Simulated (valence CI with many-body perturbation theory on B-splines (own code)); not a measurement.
# Energy levels of Ra73+

Computed by relativistic CI+MBPT: five valence electrons over a frozen Dirac-Fock core [Ne], a basis of 11 s, 11 p, 10 d, 8 f, 5 g, 2 h functions for each j, with the one-electron correlation potential Σ1 (screened to all orders), the two-electron term Σ2, the three-electron term Σ3, Breit, model QED; selected single and double excitations, second order for the rest, scaled by the run's own slope (own B-spline code, finite nucleus).

No measured spectrum was set against this ion. As an estimate, large intervals hold to a few tenths of a per cent, small ones and those within an open d or f shell to about a per cent. Among the levels kept, up to 3300 cm⁻¹ of a level comes from second order outside the variational space, and about a tenth of that is noise between levels of different J, which matters for small intervals.

Levels 136 to 172 of 172, with energies above the lowest level, (3s^2 3p1/2^2 3p3/2) J=3/2. "Leading %" is the weight of the configuration and term that name the level; weights of strongly mixed levels are sums over their largest components and can fall short. In the jj column 3d3/2^4 stands for four electrons in 3d with j = 3/2. Lifetimes count E1, E2, E3, M1 and M2 decay at the calculated energies, and are blank where another channel may lead or the interval is too uncertain; long ones can be off by a factor of two.

```
No.  Configuration  Term     J  E (× 10³ cm⁻¹)  Leading %  Lifetime                     Leading jj
136       3s3p²3d²    ⁶G   5/2           19451         21    508 fs  3s 3p1/2 3p3/2 3d3/2^2 (80 %)
137        3s3p³3d   ²D°   5/2           19499         23   75.9 fs  3s 3p1/2 3p3/2^2 3d5/2 (79 %)
138        3s3p³3d   ²D°   3/2           19499         27    103 fs  3s 3p1/2 3p3/2^2 3d5/2 (75 %)
139       3s²3p3d²   ⁴G°   9/2           19564         47   53.8 fs  3s^2 3p3/2 3d3/2 3d5/2 (73 %)
140       3s3p²3d²    ⁶G   7/2           19589         19    160 fs  3s 3p1/2 3p3/2 3d3/2^2 (85 %)
141       3s²3p3d²   ²H°  11/2           19607         69    116 fs  3s^2 3p3/2 3d3/2 3d5/2 (96 %)
142       3s3p²3d²    ⁶F   3/2           19611         16    123 fs  3s 3p1/2 3p3/2 3d3/2^2 (55 %)
143          3p⁴3d    ²F   7/2           19636         21    145 fs   3p1/2^2 3p3/2^2 3d3/2 (64 %)
144       3s²3p3d²   ⁴F°   7/2           19638         28   45.2 fs  3s^2 3p3/2 3d3/2 3d5/2 (70 %)
145          3p⁴3d    ⁴P   1/2           19652         34    123 fs   3p1/2^2 3p3/2^2 3d3/2 (66 %)
146          3p⁴3d    ⁴D   5/2           19689         23   78.4 fs   3p1/2^2 3p3/2^2 3d3/2 (65 %)
147       3s²3p3d²   ⁴D°   5/2           19700         41   58.9 fs  3s^2 3p3/2 3d3/2 3d5/2 (82 %)
148       3s²3p3d²   ²G°   7/2           19701         39   86.0 fs  3s^2 3p3/2 3d3/2 3d5/2 (93 %)
149       3s²3p3d²   ²F°   5/2           19711         20   63.5 fs  3s^2 3p3/2 3d3/2 3d5/2 (80 %)
150       3s3p²3d²    ²G   9/2           19727         26    391 fs  3s 3p1/2 3p3/2 3d3/2^2 (97 %)
151       3s²3p3d²   ⁴D°   3/2           19729         30   51.2 fs  3s^2 3p3/2 3d3/2 3d5/2 (74 %)
152       3s²3p3d²   ²S°   1/2           19784         26   42.4 fs  3s^2 3p3/2 3d3/2 3d5/2 (66 %)
153          3p⁴3d    ²D   3/2           19800         36    118 fs   3p1/2^2 3p3/2^2 3d3/2 (58 %)
154       3s²3p3d²   ²G°   7/2           19882         34   57.5 fs  3s^2 3p3/2 3d3/2 3d5/2 (83 %)
155       3s²3p3d²   ²G°   9/2           19926         66   68.7 fs  3s^2 3p3/2 3d3/2 3d5/2 (89 %)
156       3s²3p3d²   ⁴D°   5/2           19942         28   47.5 fs  3s^2 3p3/2 3d3/2 3d5/2 (75 %)
157       3s3p²3d²    ⁴F   3/2           19959         23   80.0 fs  3s 3p1/2 3p3/2 3d3/2^2 (87 %)
158       3s²3p3d²   ²D°   3/2           19979         51   70.6 fs  3s^2 3p3/2 3d3/2 3d5/2 (89 %)
159       3s3p²3d²    ⁴G   5/2           19981         26   62.6 fs  3s 3p1/2 3p3/2 3d3/2^2 (97 %)
160       3s3p²3d²    ⁴P   3/2           20009         12   59.8 fs  3s 3p1/2 3p3/2 3d3/2^2 (65 %)
161       3s²3p3d²   ⁴S°   3/2           20013         27   41.4 fs  3s^2 3p3/2 3d3/2 3d5/2 (70 %)
162       3s3p²3d²    ²G   7/2           20036         28   66.5 fs  3s 3p1/2 3p3/2 3d3/2^2 (96 %)
163       3s3p²3d²    ⁴G   5/2           20051         21   61.8 fs  3s 3p1/2 3p3/2 3d3/2^2 (96 %)
164       3s²3p3d²   ²F°   5/2           20060         66   65.0 fs  3s^2 3p3/2 3d3/2 3d5/2 (86 %)
165       3s²3p3d²   ²P°   1/2           20061         72   79.9 fs  3s^2 3p3/2 3d3/2 3d5/2 (93 %)
166       3s3p²3d²    ⁴D   3/2           20063         25   54.4 fs  3s 3p1/2 3p3/2 3d3/2^2 (94 %)
167       3s3p²3d²    ⁴P   1/2           20113         33   40.3 fs  3s 3p1/2 3p3/2 3d3/2^2 (85 %)
168       3s3p²3d²    ⁴D   7/2           20132         11   41.6 fs  3s 3p1/2 3p3/2 3d3/2^2 (79 %)
169       3s3p²3d²    ²D   5/2           20138         23   88.9 fs  3s 3p1/2 3p3/2 3d3/2^2 (95 %)
170       3s3p²3d²    ²D   3/2           20315         12   45.6 fs  3s 3p1/2 3p3/2 3d3/2^2 (65 %)
171       3s3p²3d²    ²P   1/2           20356         35   38.6 fs  3s 3p1/2 3p3/2 3d3/2^2 (96 %)
172       3s3p²3d²    ²F   5/2           20491         30   29.6 fs  3s 3p1/2 3p3/2 3d3/2^2 (90 %)
```

Where two levels of one J and parity lie close, their mixing, g and order are uncertain.

Time and hardware: the calculation behind this took 2.3 min (wall time) on one thread of Intel Xeon Platinum 8559C (Emerald Rapids). The host was shared with other jobs.
